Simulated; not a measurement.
Species: Th XXXIV. Configuration: [Kr] 4d10 4f11. Method: scalar-relativistic Kohn-Sham, SCAN, spin-polarised, spherical densities, finite nucleus; open shells are filled with parallel spins first (spin-orbit coupling, left out, can overturn this in heavy ions); meta-GGA in the generalised Kohn-Sham scheme; Fermi nuclear charge, rms radius 5.7848 fm; computed with a radial shooting solver on a logarithmic mesh with Libxc functionals.

Unscreened Slater integrals over Kohn-Sham orbitals (hartree). They are taken over the spin-up orbitals.

| integral | value |
|---|---|
| F0(4f,4f) | 2.6584 |
| F2(4f,4f) | 1.3970 |
| F4(4f,4f) | 0.90867 |
| F6(4f,4f) | 0.66383 |
| F0(4f,4d) | 2.5730 |
| F2(4f,4d) | 1.2872 |
| F4(4f,4d) | 0.83690 |
| G1(4f,4d) | 1.3759 |
| G3(4f,4d) | 0.93029 |
| G5(4f,4d) | 0.67781 |
| F0(4f,4p) | 2.6026 |
| F2(4f,4p) | 1.3213 |
| G2(4f,4p) | 1.0891 |
| G4(4f,4p) | 0.78717 |
| F0(4d,4d) | 2.5327 |
| F2(4d,4d) | 1.2949 |
| F4(4d,4d) | 0.87781 |
| F0(4d,4p) | 2.5576 |
| F2(4d,4p) | 1.3161 |
| G1(4d,4p) | 1.6523 |
| G3(4d,4p) | 1.0511 |
| F0(4p,4p) | 2.5888 |
| F2(4p,4p) | 1.3532 |

Derived for the open shells (J is the average intra-shell exchange parameter used in DFT+U). 4f: F4/F2 = 0.650, F6/F2 = 0.475, J = (286 F2 + 195 F4 + 250 F6)/6435 = 0.1154 hartree.

Time and hardware: the calculation behind this needed 0.17 s on one thread (processor not recorded).
